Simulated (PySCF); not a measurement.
# Deuteron quadrupole couplings in Ru(C5H4Me)(dmpd)

Species: Ru(C5H4Me)(dmpd), C₁₃H₁₈Ru (singlet state).
Structure used (PBE0-D3(BJ)/def2-SVP), in Å, numbered top down from 1:
```
atom  x, y, z in Å
Ru1   -0.0280    0.0001    0.1189
C2    -0.9632    0.6850    1.9452
C3    -2.1724    1.5520    2.0634
C4    -0.9290   -0.7515    1.9573
C5     0.4278   -1.1871    1.9659
C6     1.2576   -0.0304    1.9517
C7     0.4096    1.1154    1.9350
H8    -2.0108    2.5202    1.5690
H9    -2.4238    1.7464    3.1199
H10   -3.0429    1.0773    1.5894
H11   -1.8059   -1.3987    1.9667
H12    0.7686   -2.2215    1.9707
H13    2.3467   -0.0212    1.9512
H14    0.7403    2.1540    1.9313
C15   -1.5304   -0.6596   -1.2519
C16   -0.3043   -1.3524   -1.5193
C17   -0.2280   -2.8523   -1.4231
C18    0.9079   -0.6263   -1.7417
C19    1.0941    0.7763   -1.5316
C20    2.5018    1.3013   -1.4452
C21   -0.0264    1.6294   -1.2638
H22   -2.3397   -1.2922   -0.8680
H23   -0.4942   -3.3112   -2.3903
H24    0.7772   -3.2006   -1.1436
H25   -0.9443   -3.2269   -0.6774
H26    1.8198   -1.2256   -1.8352
H27    2.8121    1.7243   -2.4155
H28    3.2215    0.5179   -1.1663
H29    2.5650    2.1102   -0.7028
H30    0.2368    2.6250   -0.8867
H31   -1.8895    0.1313   -1.9121
H32   -0.8981    1.6434   -1.9197
```

Level: PBE0/pcSseg-1 (def2-TZVP on Ru) (PySCF, non-relativistic but for the core potentials past Kr); Q(2H) = 0.00286 b; rigid geometry, the same for H and D, with no vibrational averaging.

Question: Rank these positions by the coupling χzz of a deuteron there, largest first.
A. H9 (hydrogen on carbon)
B. H26 (hydrogen on carbon)
C. H32 (hydrogen on carbon)
D. H22 (hydrogen on carbon)

Answer: C (211 kHz), D (204 kHz), B (200 kHz), A (194 kHz).

Q: What are Vzz, η and χzz (234.96 MHz × Q × Vzz) at all hydrogens?

A: 
| atom | bonded to | bond length (Å) | Vzz (au) | η | χzz (kHz) |
| --- | --- | --- | --- | --- | --- |
| H8 | C3 | 1.099 | 0.2940 | 0.03 | 198 |
| H9 | C3 | 1.103 | 0.2881 | 0.02 | 194 |
| H10 | C3 | 1.099 | 0.2939 | 0.03 | 198 |
| H11 | C4 | 1.090 | 0.3133 | 0.06 | 211 |
| H12 | C5 | 1.089 | 0.3147 | 0.06 | 211 |
| H13 | C6 | 1.089 | 0.3148 | 0.06 | 212 |
| H14 | C7 | 1.090 | 0.3136 | 0.07 | 211 |
| H22 | C15 | 1.097 | 0.3041 | 0.08 | 204 |
| H23 | C17 | 1.103 | 0.2886 | 0.02 | 194 |
| H24 | C17 | 1.100 | 0.2924 | 0.03 | 196 |
| H25 | C17 | 1.100 | 0.2934 | 0.03 | 197 |
| H26 | C18 | 1.095 | 0.2976 | 0.08 | 200 |
| H27 | C20 | 1.103 | 0.2888 | 0.02 | 194 |
| H28 | C20 | 1.100 | 0.2925 | 0.03 | 197 |
| H29 | C20 | 1.100 | 0.2934 | 0.03 | 197 |
| H30 | C21 | 1.097 | 0.3039 | 0.08 | 204 |
| H31 | C15 | 1.091 | 0.3134 | 0.09 | 211 |
| H32 | C21 | 1.091 | 0.3134 | 0.09 | 211 |

Q: How does χzz go with the bond length over the 18 C–H bonds?

A: A straight-line fit has a slope of -13.4 kHz for each 0.01 Å, with a correlation coefficient of -0.98, over lengths from 1.089 to 1.103 Å. The longer bonds have the smaller couplings here.

Isolated species at its PBE0-D3(BJ)/def2-SVP geometry, gas phase. Atoms past krypton carry effective core potentials; spin–orbit coupling is left out. These gradients aren't converged with respect to the basis.

These values come from a run that also computed NMR shieldings. On AMD EPYC 9R45, 2 threads, shared host with 96 logical CPUs at a one-minute load of 36, this took 84 s wall, 3.4 min CPU (with the writing of density and orbital grids) and 3.0 GiB of memory at its peak.
